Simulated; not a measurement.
`C[O][SnH]([NH2])[O]C`, charge 0, multiplicity 1.

Give a relaxed structure at PBE0-D4/def2-TZVP. (An estimate is asked.)

The calculation gave: 
```xyz
15

C     0.905   -1.066   -2.256
O     0.917    0.231   -1.706
Sn    0.629    0.498    0.207
N     0.040    2.385    0.536
O    -0.904   -0.674    0.536
C    -1.497   -0.723    1.810
H    -0.015   -1.612   -2.016
H     1.760   -1.668   -1.918
H     0.973   -0.972   -3.344
H     1.967    0.061    1.172
H     0.795    3.037    0.701
H    -0.544    2.757   -0.202
H    -1.849    0.260    2.147
H    -0.815   -1.122    2.575
H    -2.362   -1.391    1.758
```
This is one stationary point; other conformers may exist.

Wall-clock time of a run on this molecule (15 atoms): PBE0-D4/def2-TZVP relaxation, 77 s. It ran on one NVIDIA H100 GPU, with 2 threads of AMD EPYC 7R13. The host and GPU were shared with other jobs. The program was a development build.
